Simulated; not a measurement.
MP2, SCS-MP2 and SOS-MP2 from spin components

System: C$_{3}$H$_{7}$O, charge -1, singlet, the carbanion [CH2-]C(C)O (2-propanol less a proton from a methyl group, not the alkoxide), geometry from GFN2-xTB (a gas-phase anion, which may not be bound at this level). Level: MP2/cc-pVDZ. Sums are taken with unrounded values, so a last digit can differ.

Input for the program:
Input:
```yaml
crystal:
  periodic: [false, false, false]
  atoms:
    - {symbol: O, position_ang: [0.01823501, 1.37628744, -0.15362689]}
    - {symbol: C, position_ang: [-0.09424939, 0.01751935, 0.32858163]}
    - {symbol: H, position_ang: [0.90144779, 1.68636386, 0.08302539]}
    - {symbol: H, position_ang: [0.02709496, 0.11753802, 1.47927146]}
    - {symbol: C, position_ang: [-1.34913492, -0.60397912, -0.20855998]}
    - {symbol: C, position_ang: [1.14128104, -0.77163573, -0.13274807]}
    - {symbol: H, position_ang: [1.12211756, -0.86007510, -1.21725121]}
    - {symbol: H, position_ang: [-2.21575065, -0.09949866, 0.29577540]}
    - {symbol: H, position_ang: [2.07674729, -0.27977663, 0.16927314]}
    - {symbol: H, position_ang: [-1.37045637, -1.65452658, 0.19827109]}
    - {symbol: H, position_ang: [1.12553881, -1.77175148, 0.29700833]}
basis:
  gaussian:
    orbitals: cc-pVDZ
total_charge: -1
magnetization: {spin_polarized: false}
correlation: {method: mp2}
```

It gave an SCF energy of -192.428467 Eh, a same-spin correlation energy of -0.153871 Eh and an opposite-spin one of -0.481188 Eh.

**Question.** Work out the MP2, SCS-MP2 (6/5 and 1/3) and SOS-MP2 (1.3 and 0) correlation and total energies.

**Answer.** MP2: -0.481188 + (-0.153871) = -0.635058 Eh, total -193.063525 Eh, as the program printed. SCS-MP2: 1.2 × (-0.481188) + (-0.153871)/3 = -0.628716 Eh, total -193.057182 Eh. SOS-MP2: 1.3 × (-0.481188) = -0.625544 Eh, total -193.054011 Eh. Opposite spins carry 76 % of the MP2 correlation; same-spin pairs are already kept apart by exchange.
